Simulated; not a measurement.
`CC([SiH3])CF` + `NCF` → `FCN[SiH3]` + `CCCF`  (ligand exchange at the Si–C bond)

Program: an electronic-structure code. Geometries: PBE0-D4/def2-TZVP. ΔE: electronic, gas phase. CCSD(T)/CBS is the MP2 limit (def2-TZVPP, def2-QZVPP) plus CCSD(T) − MP2 in def2-TZVPP, frozen cores. DFT in def2-TZVPP. Each species was taken in one conformer, which may not be the lowest.

`CC([SiH3])CF`:

Z-matrix (Å, degrees):
```
C
C 1 1.527
H 1 1.095 2 111.1
H 1 1.093 2 111.7 3 120.2
H 1 1.092 2 110.8 3 -119.7
Si 2 1.893 1 111.4 3 -174.7
C 2 1.511 1 112.1 3 59.0
H 2 1.099 1 109.2 3 -58.4
H 6 1.485 2 111.4 1 -52.0
H 6 1.488 2 110.3 1 -173.7
H 6 1.489 2 108.6 1 67.3
F 7 1.389 2 110.5 1 69.4
H 7 1.096 2 111.4 1 -49.2
H 7 1.094 2 111.6 1 -171.3
```

`NCF`:

Z-matrix (Å, degrees):
```
C
F 1 1.406
N 1 1.402 2 113.7
H 1 1.092 2 106.1 3 121.3
H 1 1.092 2 106.1 3 -121.3
H 3 1.010 1 112.8 2 62.5
H 3 1.010 1 112.8 2 -62.5
```

`FCN[SiH3]`:

Z-matrix (Å, degrees):
```
C
N 1 1.404
F 1 1.402 2 112.9
H 1 1.093 2 110.2 3 118.4
H 1 1.093 2 111.3 3 -118.9
Si 2 1.733 1 123.3 3 -76.7
H 2 1.009 1 113.7 3 77.8
H 6 1.488 2 115.0 1 78.5
H 6 1.485 2 107.5 1 -161.0
H 6 1.485 2 106.5 1 -41.8
```

`CCCF`:

Cartesian coordinates in Å:
```
C -0.768 -0.657 -0.798
C 0.085 -0.433 0.438
C 0.751 0.919 0.462
F -0.203 1.926 0.491
H -1.555 0.096 -0.868
H -1.244 -1.640 -0.777
H -0.166 -0.596 -1.709
H -0.519 -0.541 1.344
H 0.876 -1.189 0.499
H 1.363 1.077 -0.432
H 1.380 1.039 1.349
```

CCSD(T)/CBS gives -53.3 kJ/mol.

Q: Another level gave -52.5 kJ/mol. Which?
A. r2SCAN/def2-TZVPP
B. PBE/def2-TZVPP
C. CAM-B3LYP/def2-TZVPP
D. revPBE-D4/def2-TZVPP

A: A. r2SCAN -52.5, revPBE-D4 -44.3, CAM-B3LYP -60.2, PBE -48.5 kJ/mol.

Q: What do rigid-rotor, harmonic-oscillator terms from PBE0-D4/def2-TZVP frequencies (298.15 K, 1 bar) make of the CCSD(T)/CBS value? (An estimate is asked.)

A: Computed: ΔZPE = +0.8 kJ/mol, ΔH = -52.9 kJ/mol, ΔS = 5 J/(mol·K), ΔG = -54.3 kJ/mol.

Largest T1 diagnostic among the species: 0.011.

In def2-TZVPP, CCSD(T) changes the Hartree–Fock value by +16.6 kJ/mol (the triples alone add +2.6 kJ/mol) and MP2 changes it by +15.6 kJ/mol. The D4 term adds +4.9 kJ/mol with B3LYP and +2.8 kJ/mol with PBE0; it sums over pairs of atoms, weighted by their polarisabilities, and B3LYP, whose exchange is more repulsive, gets the larger term.

CCSD(T)/CBS has its own doubt, a few kJ/mol and more with outer-core shells, so smaller differences from it don't rank the levels.

B3LYP here is the variant with VWN-RPA as its local correlation; programs differ in this.

Wall-clock times of runs on species here (7 to 14 atoms): revPBE-D4/def2-TZVPP single point (4 runs), 0.85 to 2.5 s each; PBE-D4/def2-TZVPP single point (4 runs), 1.1 to 3.1 s each; PBE0-D4/def2-TZVPP single point (4 runs), 1.1 to 3.3 s each; PBE0-D4/def2-TZVP relaxation (4 runs), 8 to 35 s each; CCSD(T)/def2-TZVPP single point (4 runs), 13 s to 3.6 min each; PBE0-D4/def2-TZVP vibrational analysis (4 runs), 32 s to 3.1 min each. They ran on 2 to 4 threads of various AMD EPYC, Arm Neoverse and Intel Xeon processors. The hosts were shared, and the program was a development build.
